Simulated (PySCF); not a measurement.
The vertical singlet excitations below were computed for one of the candidates. Method used: TDDFT wB97X-D/def2-SVPD, vertical, gas phase, core orbitals frozen in the response (PySCF 2.14.0, density-fitted response routines). Geometries: GFN2-xTB, one conformer each.

```tsv
state	E (eV)	f
S1	5.19	0.0009
S2	5.63	0.466
S3	6.16	0.0028
S4	6.30	0.0000
S5	7.08	0.016
S6	7.24	0.533
S7	7.49	0.0002
S8	7.66	0.0001
```

Triplets computed (Tamm–Dancoff): 3.58, 4.93, 5.43 eV.

Orbital energies (eV): HOMO-3 -12.31, HOMO-2 -10.97, HOMO-1 -9.99, HOMO -8.10, LUMO 1.42, LUMO+1 1.95, LUMO+2 2.17.

Question: Which candidate is it? All have the formula C6H6F2O.
A. `CO/C(F)=C/C#CCF`
B. `FCC1=COC=C(F)C1`
C. `C=C1C=C(OC(F)F)C1`

Answer: A. Its S1, at 5.19 eV, is the lowest among the candidates; the nearest of the others has S1 at 5.46 eV. S1 is HOMO→LUMO+2 (47%), HOMO→LUMO+1 (39%). Löwdin shares by element: HOMO carbon 72% or more (atoms not listed hold the other 28%); LUMO carbon 72% or more (atoms not listed hold the other 28%). At the same level the other candidates give, for their lowest levels:
- `C=C1C=C(OC(F)F)C1`: 5.94 eV (f 0.514); 6.68 eV (f 0.006); 7.01 eV (f 0.074); 7.40 eV (f 0.040); 7.52 eV (f 0.001); T1 3.63 eV; HOMO -8.52, LUMO 1.22 eV
- `FCC1=COC=C(F)C1`: 5.46 eV (f 0.035); 6.30 eV (f 0.004); 6.84 eV (f 0.067); 6.98 eV (f 0.001); 7.17 eV (f 0.007); T1 4.02 eV; HOMO -8.28, LUMO 1.75 eV

The values belong to the conformer `[CH3:1][O:2]/[C:3]([F:4])=[CH:5]/[C:6]#[C:7][CH2:8][F:9]`: C1–O2–C3–F4 0°.

Timing: 3 timed runs behind this (TDDFT wB97X-D/def2-SVPD; inputs of 15 atoms) took 62 to 98 s of wall time each, on one thread of Arm Neoverse N1 or Arm Neoverse V2. The hosts were shared with other jobs, which can slow a run.
